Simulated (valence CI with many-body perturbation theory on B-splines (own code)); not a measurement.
## Es34+: E2, M1 decay

Computed by relativistic CI+MBPT: five valence electrons over a frozen Dirac-Fock core [Kr] 4d10 4f14, radial functions for each j: 9 s, 9 p, 8 d, 6 f, 3 g, 1 h, with the one-electron correlation potential Σ1 (screened to all orders), the two-electron term Σ2, the three-electron term Σ3, Breit, model QED; selected single and double excitations, second order for the rest (own B-spline code, finite nucleus).

The last digits are not significant, and no measured levels were compared; by estimate large intervals hold to a few tenths of a per cent, small ones and those within an open d or f shell to about a per cent. The list stops below the first excitations out of the core.

Lines 1 to 12 of 12 in falling wavelength, among levels below 232.59 eV, chosen from the decays that carry over 1 % of a level's rate. Wavelengths and rates use the calculated energies. Electric multipoles are in the length gauge, E1 and E2 with the static RPA response of the core. S is in atomic units (e²a₀⁴ for E2 and M2, e²a₀⁶ for E3), for M1 in squared Bohr magnetons. Weak lines are less certain than strong ones. Lines between different terms over intervals too small for the method are left out, as are lines whose strength nearly cancels. The highest levels of a list are the least certain.

Levels are named by their leading jj configuration (3d3/2^4 stands for four electrons in 3d with j = 3/2), which in mixed levels can hold well under half, so a name can repeat and another be missing.

| λ vac (nm) | Upper | Lower | Type | A (s⁻¹) | S (a.u.) |
| --- | --- | --- | --- | --- | --- |
| 11.29 | (5s^2 5p1/2 5p3/2^2) J=3/2 | (5s^2 5p1/2^2 5p3/2) J=3/2 | M1 | 1.21e+07 | 2.58e+00 |
| 11.29 | (5s^2 5p1/2 5p3/2^2) J=3/2 | (5s^2 5p1/2^2 5p3/2) J=3/2 | E2 | 6.11e+05 | 4.00e-02 |
| 11.21 | (5s^2 5p3/2^3) J=3/2 | (5s^2 5p1/2 5p3/2^2) J=1/2 | M1 | 3.03e+06 | 6.34e-01 |
| 11.21 | (5s^2 5p3/2^3) J=3/2 | (5s^2 5p1/2 5p3/2^2) J=1/2 | E2 | 7.89e+05 | 4.99e-02 |
| 10.92 | (5s^2 5p1/2 5p3/2^2) J=5/2 | (5s^2 5p1/2^2 5p3/2) J=3/2 | E2 | 2.35e+06 | 1.95e-01 |
| 10.92 | (5s^2 5p1/2 5p3/2^2) J=5/2 | (5s^2 5p1/2^2 5p3/2) J=3/2 | M1 | 2.07e+06 | 5.99e-01 |
| 10.74 | (5s^2 5p3/2^3) J=3/2 | (5s^2 5p1/2 5p3/2^2) J=5/2 | E2 | 4.02e+06 | 2.05e-01 |
| 10.74 | (5s^2 5p3/2^3) J=3/2 | (5s^2 5p1/2 5p3/2^2) J=5/2 | M1 | 3.40e+06 | 6.25e-01 |
| 10.47 | (5s^2 5p1/2 5p3/2^2) J=1/2 | (5s^2 5p1/2^2 5p3/2) J=3/2 | M1 | 6.98e+06 | 5.94e-01 |
| 10.47 | (5s^2 5p1/2 5p3/2^2) J=1/2 | (5s^2 5p1/2^2 5p3/2) J=3/2 | E2 | 2.01e+06 | 4.51e-02 |
| 10.40 | (5s^2 5p3/2^3) J=3/2 | (5s^2 5p1/2 5p3/2^2) J=3/2 | M1 | 1.40e+07 | 2.34e+00 |
| 10.40 | (5s^2 5p3/2^3) J=3/2 | (5s^2 5p1/2 5p3/2^2) J=3/2 | E2 | 8.43e+05 | 3.67e-02 |

Cost: the calculation behind this needed 2.8 min of wall time on one thread of Arm Neoverse V1. The host was shared, so the time is rough.
